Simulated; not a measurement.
A relaxation, step by step

CH7AlO2, singlet, PBE0-D4/def2-TZVP. Settings:

```yaml
hamiltonian: {xc: pbe0, dispersion: d4}
relax: {f_tol: 0.005, max_steps: 200}
```

Start, a step off a saddle point along its unstable mode:

```
11
angstrom
Al -0.2576 0.0849 -0.1452
H 0.6372 0.9026 -1.5833
C 0.9783 -1.0080 0.8867
O -1.7521 -0.4582 -0.7446
H 0.3834 1.4069 -1.1812
O -0.3605 1.8434 0.1569
H 1.8902 -0.4618 1.1392
H 0.4834 -1.2533 1.8367
H 1.2695 -1.9540 0.4299
H -2.0748 -1.3590 -0.7329
H -1.1969 2.2565 -0.0625
```

| step | energy less the last (meV) | largest force component (eV/Å) |
| --- | --- | --- |
| 1 | 868.6 | 3.061 |
| 3 | 164.9 | 0.825 |
| 5 | 11.7 | 0.347 |
| 7 | 4.6 | 0.149 |
| 9 | 0.9 | 0.020 |
| 11 | 0.6 | 0.038 |
| 13 | 0.5 | 0.009 |
| 15 (rejected trial) | 0.5 | 0.022 |
| 17 (rejected trial) | 0.5 | 0.091 |
| 19 | 0.4 | 0.003 |
| 21 (rejected trial) | 0.3 | 0.073 |
| 23 | 0.3 | 0.002 |
| 25 | 0.2 | 0.045 |
| 27 | 0.1 | 0.009 |
| 29 (rejected trial) | 0.2 | 0.081 |
| 31 | 0.1 | 0.002 |
| 33 | 0.0 | 0.019 |
| 34 | 0.0 | 0.001 |

Step 7, positions (Å) and forces (eV/Å):

```csv
atom,x,y,z,Fx,Fy,Fz
Al1,-0.524,0.184,0.204,0.092,-0.074,0.040
H2,0.904,0.519,-1.978,-0.010,-0.046,-0.015
C3,0.904,-0.909,0.936,-0.012,-0.009,0.022
O4,-1.812,-0.431,-0.718,-0.067,-0.037,-0.026
H5,0.835,1.202,-1.680,0.006,0.049,0.020
O6,-0.597,1.838,0.587,-0.149,0.040,-0.094
H7,1.817,-0.325,1.079,-0.018,0.000,-0.002
H8,0.625,-1.315,1.915,0.011,0.015,-0.039
H9,1.143,-1.760,0.291,-0.008,0.024,0.014
H10,-1.948,-1.355,-0.919,0.033,0.052,0.010
H11,-1.347,2.352,0.281,0.121,-0.015,0.070
```

Step 23, positions (Å) and forces (eV/Å):

```tsv
atom	x	y	z	Fx	Fy	Fz
Al1	-0.518	0.185	0.202	0.000	0.001	0.000
H2	0.703	0.509	-2.036	-0.001	0.000	-0.001
C3	0.905	-0.899	0.950	0.001	0.001	0.000
O4	-1.799	-0.431	-0.735	0.002	-0.001	0.000
H5	0.915	1.125	-1.663	0.001	-0.001	0.000
O6	-0.589	1.835	0.597	0.000	-0.001	0.000
H7	1.787	-0.292	1.164	0.000	0.000	0.001
H8	0.595	-1.363	1.892	-0.001	-0.001	0.000
H9	1.205	-1.707	0.277	0.001	0.000	0.000
H10	-1.899	-1.356	-0.952	-0.001	0.000	0.000
H11	-1.306	2.394	0.303	0.000	0.000	0.001
```

Step 33, positions (Å) and forces (eV/Å):

| atom | x | y | z | Fx | Fy | Fz |
| --- | --- | --- | --- | --- | --- | --- |
| Al1 | -0.513 | 0.194 | 0.207 | 0.000 | -0.004 | 0.002 |
| H2 | 0.603 | 0.515 | -2.062 | 0.012 | 0.017 | 0.009 |
| C3 | 0.908 | -0.892 | 0.958 | -0.003 | -0.004 | -0.002 |
| O4 | -1.784 | -0.421 | -0.743 | 0.001 | 0.001 | -0.002 |
| H5 | 0.970 | 1.052 | -1.686 | -0.014 | -0.019 | -0.010 |
| O6 | -0.590 | 1.839 | 0.613 | 0.000 | 0.005 | 0.001 |
| H7 | 1.771 | -0.277 | 1.227 | 0.001 | 0.000 | 0.001 |
| H8 | 0.578 | -1.401 | 1.869 | 0.001 | 0.002 | -0.001 |
| H9 | 1.246 | -1.665 | 0.263 | 0.001 | 0.001 | 0.001 |
| H10 | -1.885 | -1.346 | -0.959 | 0.001 | -0.001 | 0.000 |
| H11 | -1.303 | 2.401 | 0.314 | 0.000 | 0.001 | 0.000 |

Last step (34):

Al1  (-0.512, 0.194, 0.208)
H2  (0.598, 0.516, -2.065)
C3  (0.908, -0.892, 0.959)
O4  (-1.782, -0.420, -0.745)
H5  (0.969, 1.047, -1.686)
O6  (-0.590, 1.840, 0.615)
H7  (1.770, -0.276, 1.230)
H8  (0.577, -1.402, 1.868)
H9  (1.248, -1.663, 0.263)
H10  (-1.884, -1.345, -0.961)
H11  (-1.303, 2.402, 0.315)
(Å)

The run took about 74 s on 4 CPU threads of an Arm Neoverse V1 (shared host).
